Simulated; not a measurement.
Coupled-cluster diagnostics for NbC8⁺.

Geometry of the singlet (PBE-D4/def2-SVP):

| atom | x (Å) | y (Å) | z (Å) |
| --- | --- | --- | --- |
| Nb1 | -1.930 | 1.376 | -0.976 |
| C2 | -0.147 | -1.888 | 0.456 |
| C3 | 1.073 | -1.567 | 0.756 |
| C4 | -1.240 | -1.359 | -0.030 |
| C5 | -2.110 | -0.516 | -0.529 |
| C6 | 0.914 | 1.590 | -0.135 |
| C7 | 1.844 | -0.512 | 0.718 |
| C8 | 1.767 | 0.733 | 0.362 |
| C9 | -0.170 | 2.142 | -0.623 |

In the def2 sets Nb takes a core potential; there is no spin–orbit coupling. Correlated methods freeze 8 core orbitals; core or outer-core shells of Nb are correlated, in sets that lack core-valence functions. No other spin state of charge 1 was run. Another isomer (singlet) lies 0.04 eV lower at PBE0-D4/def2-TZVP; other spin states weren't run for this one.

Problem. Estimate the CCSD(T) correlation energy, the shares of MP2 and (T), T1 and the reference's ⟨S²⟩ for: charge 1, singlet, own geometry in def2-SVP; and the rough time on 4 threads of Intel Xeon on a shared host.

Solution. 
```
                          state     basis  correlation (eV)  MP2 share (%)  (T) share (%)     T1  ⟨S²⟩ (pure)  wall time                  remarks
charge 1, singlet, own geometry  def2-SVP           -38.086           95.8            7.7  0.048  0.00 (0.00)    1.7 min  restricted SCF unstable
```
Customary marks for T1 are 0.02 (closed shells), 0.045 (open shells) and about 0.05 (3d metals). T1 exceeds 0.02 in 1 of 1 rows and 0.045 in 1; the higher it lies, the less the single-reference result can be trusted.
